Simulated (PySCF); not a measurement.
Compound: (LiCCH)2 ring, C4H2Li2.
Geometry (PBE0-D3(BJ)/def2-SVP, Å), atoms numbered from 1 in this order:
```
atom  x, y, z in Å
Li1    0.7289    0.4122   -0.9624
C2     1.1540    0.2969    1.0728
C3     2.2740    0.7592    0.8229
Li4   -0.7336   -0.4084    0.9639
C5    -1.1551   -0.2942   -1.0793
C6    -2.2722   -0.7604   -0.8225
H7     3.2714    1.1553    0.7136
H8    -3.2674   -1.1607   -0.7091
```

The calculation used TDDFT B3LYP/def2-SVPD, vertical, gas phase, core orbitals frozen in the response in PySCF.

Computed singlets with f of 0.002 or more:

```csv
state,E (eV),f
S2,5.29,0.028
S3,5.62,0.038
S5,5.88,0.090
S6,6.00,0.0043
S9,6.32,0.088
S10,6.39,0.0077
```

**Question.** Give A, τ, |μ| and ∫σ dE for each state.

**Answer.** A / s⁻¹ = 0.6670 f (ν̃ / cm⁻¹)² and τ = 1/A in vacuum; |μ| follows from f = (2/3) ΔE |μ|² (atomic units, 1 au = 2.5417 D); ∫σ dE = 109.76 f Mb·eV.

| state | A (s⁻¹) | τ | \|μ\| (D) | ∫σ dE (Mb·eV) |
| --- | --- | --- | --- | --- |
| S2 | 3.4×10⁷ | 30 ns | 1.18 | 3.1 |
| S3 | 5.2×10⁷ | 19 ns | 1.34 | 4.2 |
| S5 | 1.4×10⁸ | 7.4 ns | 2.01 | 9.9 |
| S6 | 6.8×10⁶ | 150 ns | 0.44 | 0.48 |
| S9 | 1.5×10⁸ | 6.5 ns | 1.92 | 9.7 |
| S10 | 1.4×10⁷ | 73 ns | 0.57 | 0.85 |

The rates are for emission to S0 at the absorption energy, with no other channel.

**Question.** Which computed singlets stay under f = 0.002?

**Answer.** S1 (5.08 eV, f 0.0000), S4 (5.74 eV, f 0.0000), S7 (6.21 eV, f 0.0000) and S8 (6.26 eV, f 0.0000).

**Question.** Suppose S2 emitted 0.3 eV lower with the same transition dipole. How would A change?

**Answer.** At fixed |μ|, A goes as the cube of the energy: (4.99/5.29)³ = 0.84, which makes τ about 35 ns.

**Question.** By what factor does the largest A in the list exceed the smallest?

**Answer.** S9 has 23 times the rate of S6.

All these states lie below the vertical ionisation energy of 9.19 eV (ΔSCF).

One conformer stands for the species.

The TDDFT B3LYP/def2-SVPD run behind this (8 atoms in its input) needed 26 s (wall time) on one thread (processor not recorded).
